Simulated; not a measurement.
`C[SiH2][AlH][GaH2]` + H₂O → `C[SiH2][AlH][OH]` + `[GaH3]`  (formal hydrolysis of the Al–Ga bond)

Calculated with an electronic-structure code (gas phase, PBE0-D4/def2-TZVP geometries, no zero-point term in ΔE). CCSD(T)/CBS adds triple-zeta CCSD(T) − MP2 to the extrapolated MP2 energy (def2 sets, frozen cores). This one scheme is used for every species. Functionals use def2-TZVPP. B3LYP here is the variant with VWN-RPA as its local correlation; programs differ in this. For Ga outer-core shells are correlated without core-valence functions, which leaves a few kJ/mol of doubt a bond. Scalar relativity is left out up to krypton. One conformer a species, not always the lowest.

```
             level  ΔE (kcal/mol)  difference from CCSD(T)/CBS
          B3LYP-D4          -27.7                         -1.4
        r2SCANh-D4          -27.3                         -1.0
           ωB97X-V          -28.7                         -2.4
            B2PLYP          -29.2                         -2.9
               PBE          -23.6                          2.7
              BLYP          -27.9                         -1.6
       HF/def2-SVP          -31.2                         -4.9
SCS-MP2/def2-TZVPP          -30.0                         -3.7
CCSD(T)/def2-TZVPP          -27.2                         -0.9
    MP2/def2-QZVPP          -29.0                         -2.7
       CCSD(T)/CBS          -26.3                            0
```

Largest T1 diagnostic among the species: 0.013.

From BLYP to BHLYP (50 % exact exchange), in def2-TZVPP and without D4, ΔE moves by −1.8 kcal/mol. At CCSD(T), def2-SVP lies −3.0 kcal/mol from the extrapolated value and def2-TZVPP −0.9 kcal/mol. Leaving LDA and LC-ωPBE aside and taking each functional with its dispersion term where it has one, the values, not all of them listed here, spread over 6.9 kcal/mol, from CAM-B3LYP-D4 to PBE-D4. LDA lies −1.2 kcal/mol from PBE without D4.

CCSD(T)/CBS has its own doubt, a few kJ/mol and more with outer-core shells, so smaller differences from it don't rank the levels.

Wall times of runs on species here (3 to 12 atoms): PBE-D4/def2-TZVPP single point (4 runs), 0.25 to 2.8 s each; CCSD(T)/def2-SVP single point (4 runs), 0.15 to 5.5 s each; LC-wPBE/def2-TZVPP single point (2 runs), 3 to 3.1 s each; wB97X-V/def2-TZVPP single point (4 runs), 0.5 to 8.5 s each; MP2/def2-QZVPP single point (2 runs), 22 to 25 s each; PBE0-D4/def2-TZVP vibrational analysis (4 runs), 0.8 s to 2.7 min each. They ran on 2 to 4 threads of AMD EPYC 7B13 or Intel Xeon Platinum 8488C (where recorded). Some hosts were shared, and the program was a development build.
